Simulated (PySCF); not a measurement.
Telling isomers of C6H11N apart by NMR

[PySCF 2.14.0 with density-fitted response routines: GFN2-xTB geometry; σ from GIAO-PBE0/pcSseg-1; no relativistic terms; gas phase; single conformer; averaged over atoms made equivalent by symmetry, fast rotation or ring inversion]

References, each an isolated molecule treated in the same way: ¹H and ¹³C against TMS. Where no couplings were computed, multiplicities follow the n + 1 count of equivalent neighbours, and m marks all less simple cases (inequivalent or close neighbours, rings, F or P nearby). Shifts are as computed. Against solution values, carbons near 30 ppm lie about +3 ppm off and those near 130 ppm about +5 ppm. Of 1211 compounds with measured shifts, 218 miss one by over three times the rms of a fit or turn the order of signals round; such compounds aren't used in these exercises. OH and NH positions are gas-phase values without hydrogen bonding to other molecules.

(1) Tabulate the signals of `CN[C@@]1(C)[C@@H]2C[C@@H]21`, `C=C/C(C)=N\CC`, `CN=C1CC(C)C1` and their relative energies.

(2) What is the quickest way to tell CN[C@@]1(C)[C@@H]2C[C@@H]21 from C=C/C(C)=N\CC?

(3) What is the quickest way to tell CN[C@@]1(C)[C@@H]2C[C@@H]21 from CN=C1CC(C)C1?

(4) What is the quickest way to tell C=C/C(C)=N\CC from CN=C1CC(C)C1?

## Answers

(1) 
```tsv
SMILES	carbon types	δC	δH	E rel. (kcal/mol)
CN[C@@]1(C)[C@@H]2C[C@@H]21	1×C 2×CH 1×CH2 2×CH3	63.6, 36.7, 26.4, 13.9, 13.3	2.58 (s, 3H), 1.74 (m, 2H), 1.32 (m, 1H), 1.13 (s, 3H), 0.71 (m, 1H), 0.29 (br s, 1H)	29.4
C=C/C(C)=N\CC	1×C 1×CH 2×CH2 2×CH3	166.6, 133.5, 129.0, 46.7, 26.7, 21.1	6.70 (m, 1H), 5.87 (m, 1H), 5.83 (m, 1H), 3.49 (q, 2H), 2.23 (s, 3H), 1.52 (t, 3H)	0.1
CN=C1CC(C)C1	1×C 1×CH 2×CH2 2×CH3	169.4, 46.6, 42.3, 40.4, 24.7, 22.6	3.44 (s, 3H), 3.13 (m, 1H), 3.05 (m, 1H), 2.46 (m, 1H), 2.28 (m, 1H), 2.27 (m, 1H), 1.21 (d, 3H)	0.0
```

Energies are electronic energies at PBE0/pcSseg-1 on these geometries, without zero-point or thermal terms, each for the one conformer computed, which needn't be the lowest.

(2) Count the carbon signals: 5 against 6. The first has a three-membered-ring carbon (C) at 63.6 ppm, the second a C=N carbon (C) at 166.6 ppm. In the proton spectra the most deshielded non-exchanging signals are 2.58 (s, 3H) and 6.70 (m, 1H).

(3) Count the carbon signals: 5 against 6. The first has a three-membered-ring carbon (C) at 63.6 ppm, the second a C=N carbon (C) at 169.4 ppm. In the proton spectra the most deshielded non-exchanging signals are 2.58 (s, 3H) and 3.44 (s, 3H).

(4) Both give the same number of carbon signals, with the same numbers of each carbon type, so the positions decide. The first has an alkene CH at 133.5 ppm, the second an sp3 CH in a ring at 22.6 ppm. Their most deshielded carbons lie at 166.6 and 169.4 ppm. In the proton spectra the most deshielded non-exchanging signals are 6.70 (m, 1H) and 3.44 (s, 3H).

Timing: 3 timed runs behind this (PBE0/pcSseg-1 NMR shielding; inputs of 18 atoms) took 22 to 38 s of wall time each, on one thread of Arm Neoverse N1 or Arm Neoverse V1. The hosts were shared with other jobs.
